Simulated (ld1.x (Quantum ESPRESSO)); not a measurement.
polonium (Po): RRKJ pseudisation with PBE, scalar-relativistic reference atom.

ld1.x (Quantum ESPRESSO) 7.5 input, shortened:

```
&input
   title='Po', zed=84., rel=1, dft='PBE', iswitch=3,
   config='[Xe] 4f14 5d10 6s2 6p4 6d-2'
 /
 &inputp
   pseudotype=2, tm=.false., rho0=0.02, lloc=-1, rcloc=1.40,
   nlcc=.true., new_core_ps=.true., rcore=1.05
 /
3
6S  1  0   2.00   0.00  1.55  1.55  0.0
6P  2  1   4.00   0.00  2.45  2.45  0.0
6D  3  2  -2.00   0.45  2.45  2.45  0.0
 &test
   configts(1)='6s2 6p4'
 /
```

All-electron outer shells of the reference configuration (PBE, scalar-relativistic, ld1.x):

| shell | level (eV) | outermost node (bohr) | outermost maximum (bohr) |
| --- | --- | --- | --- |
| 5p | -106.19 | 0.47 | 0.83 |
| 5d | -33.23 | 0.50 | 0.99 |
| 6s | -16.91 | 0.96 | 1.79 |
| 6p | -5.62 | 1.11 | 2.30 |

(1) Does this generation succeed?

Answers

(1) No. ld1.x (Quantum ESPRESSO) 7.5 stopped with "compute_chi: n is too large": the Bessel-function wave could not be built (negative determinant in compute_phi), and the routine for χ then failed on it.

Time and hardware: the run behind this lasted 0.12 s of wall time on one thread (processor not recorded).
